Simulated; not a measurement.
Input:

Input:
```yaml
crystal:
  periodic: [false, false, false]
  atoms:
    - {symbol: Na, position_ang: [-0.00000000, -0.00000000, -0.90343180]}
    - {symbol: F, position_ang: [0.00000000, 0.00000000, 1.10419443]}
basis:
  gaussian:
    orbitals: def2-TZVPD
hamiltonian:
  xc: {name: wB97X}
```

Problem. Which total energy does the run end on?

Solution. -262.19385 Eh (wB97X/def2-TZVPD). The basis has 75 functions.
